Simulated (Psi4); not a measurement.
The aim was a calculation of H$_{5}$O$_{7}$Si$_{2}$, doublet, geometry from GFN2-xTB with R2SCAN/STO-3G (Psi4 1.11).

Input for Psi4:
```
memory 2 GB

molecule mol {
0 2
O    -2.61852894    1.48647582    2.25584703
Si   -2.73971326   -0.88464014    0.44852863
O    -5.14815167   -1.39406485   -1.36119622
O    -1.97076385   -3.55520178    1.71172919
O    -0.38710348    0.25390587   -1.26369994
Si    2.54231224    0.93732795   -0.50673409
O     2.53341783    2.65907086    2.00834017
O     4.22382418   -1.59695203   -0.15410201
O     3.51905364    2.36772590   -3.01056353
H    -5.81072173   -0.02706447   -2.32895908
H    -2.72197264   -5.05804998    1.05766129
H     0.91401663    2.98154113    2.76984059
H     3.89595685   -2.69791501    1.23622903
H     5.27235320    2.29618104   -3.41073352
}

set {
  basis sto-3g
  reference uks
}

energy('r2scan')
print_variables()
```

What the program printed (banner, timings and long lists left out):

```
   @DF-UKS iter  87: -1054.01220128226328    1.11162e+01   1.91793e-02 DIIS/ADIIS
   @DF-UKS iter  88: -1068.22786982309094   -1.42157e+01   2.71109e-02 DIIS/ADIIS
   @DF-UKS iter  89: -1075.24262069026486   -7.01475e+00   2.77690e-02 DIIS/ADIIS
   @DF-UKS iter  90: -1058.02348404207237    1.72191e+01   2.50821e-02 DIIS/ADIIS
   @DF-UKS iter  91: -1085.33062182537697   -2.73071e+01   3.42070e-02 DIIS/ADIIS
   @DF-UKS iter  92: -1070.63399024971795    1.46966e+01   3.01120e-02 DIIS/ADIIS
   @DF-UKS iter  93: -1082.71232637917592   -1.20783e+01   3.29436e-02 DIIS/ADIIS
   @DF-UKS iter  94: -1086.15824935881278   -3.44592e+00   2.81195e-02 DIIS/ADIIS
   @DF-UKS iter  95: -1073.51810773752618    1.26401e+01   3.74026e-02 DIIS/ADIIS
   @DF-UKS iter  96: -1080.72458992115048   -7.20648e+00   2.28187e-02 DIIS/ADIIS
   @DF-UKS iter  97: -1058.16645326970183    2.25581e+01   2.12048e-02 DIIS/ADIIS
   @DF-UKS iter  98: -1061.25260261476114   -3.08615e+00   2.60897e-02 DIIS/ADIIS
   @DF-UKS iter  99: -1061.13704338678144    1.15559e-01   3.56946e-02 DIIS/ADIIS
   @DF-UKS iter 100: -1060.90563988655504    2.31404e-01   3.21439e-02 DIIS/ADIIS

PsiException: Could not converge SCF iterations in 100 iterations.

  Failed to converge.

Traceback (most recent call last):
  File "psi4", line 375, in <module>
  File "<string>", line 35, in <module>
  File "site-packages/psi4/driver/driver.py", line 533, in energy
  File "site-packages/psi4/driver/procrouting/proc.py", line 2760, in run_scf
  File "site-packages/psi4/driver/procrouting/proc.py", line 2047, in scf_helper
  File "site-packages/psi4/driver/procrouting/scf_proc/scf_iterator.py", line 93, in scf_compute_energy
  File "site-packages/psi4/driver/procrouting/scf_proc/scf_iterator.py", line 86, in scf_compute_energy
  File "site-packages/psi4/driver/procrouting/scf_proc/scf_iterator.py", line 609, in scf_iterate

psi4.driver.p4util.exceptions.SCFConvergenceError: Could not converge SCF iterations in 100 iterations.

Printing out the relevant lines from the Psithon --> Python processed input file:
    H     5.27235320    2.29618104   -3.41073352
    ""","mol")
    core.IO.set_default_namespace("mol")
    core.set_global_option("BASIS", "sto-3g")
    core.set_global_option("REFERENCE", "uks")
--> energy('r2scan')
    print_variables()

!-------------------------------------------------------!
!                                                       !
!  Could not converge SCF iterations in 100 iterations. !
!                                                       !
!-------------------------------------------------------!
```

Question: What went wrong, and how is it mended?

Answer: Coordinates in bohr were typed where the program reads ångström. The run doesn't converge: `Could not converge SCF iterations in 100 iterations.`. Mend: convert the coordinates to ångström or declare the unit.
```diff
 0 2
-O    -2.61852894    1.48647582    2.25584703
-Si   -2.73971326   -0.88464014    0.44852863
-O    -5.14815167   -1.39406485   -1.36119622
-O    -1.97076385   -3.55520178    1.71172919
-O    -0.38710348    0.25390587   -1.26369994
-Si    2.54231224    0.93732795   -0.50673409
-O     2.53341783    2.65907086    2.00834017
-O     4.22382418   -1.59695203   -0.15410201
-O     3.51905364    2.36772590   -3.01056353
-H    -5.81072173   -0.02706447   -2.32895908
-H    -2.72197264   -5.05804998    1.05766129
-H     0.91401663    2.98154113    2.76984059
-H     3.89595685   -2.69791501    1.23622903
-H     5.27235320    2.29618104   -3.41073352
+O    -1.385666    0.786609    1.193743
+Si   -1.449794   -0.468131    0.237351
+O    -2.724285   -0.737707   -0.720314
+O    -1.042883   -1.881332    0.905808
+O    -0.204846    0.134361   -0.668721
+Si    1.345334    0.496013   -0.268152
+O     1.340627    1.407120    1.062768
+O     2.235152   -0.845071   -0.081547
+O     1.862203    1.252947   -1.593122
+H    -3.074902   -0.014322   -1.232432
+H    -1.440406   -2.676605    0.559690
+H     0.483677    1.577764    1.465737
+H     2.061652   -1.427675    0.654184
+H     2.790009    1.215087   -1.804882
 }
```
The mended run converges to -1094.31988 Eh.
